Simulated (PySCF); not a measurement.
Method: PySCF with PBE-D3(BJ)/def2-TZVP // PBE0-D3(BJ)/def2-TZVP. All species are isolated molecules in the gas phase. 

Reference species (SMILES): `[SiH2]=C(C)C` (neutral, multiplicity 1).

```
Property        Result
-------------  -------
HOMO–LUMO gap  3.20 eV
dipole moment   0.33 D
```

Changed species: `C1C[SiH2]C1`.

**Question.** What does the change do to the HOMO–LUMO gap and dipole moment?

**Answer.** the HOMO–LUMO gap rises by 3.03 eV, to 6.23 eV; the dipole moment rises by 0.30 D, to 0.63 D.
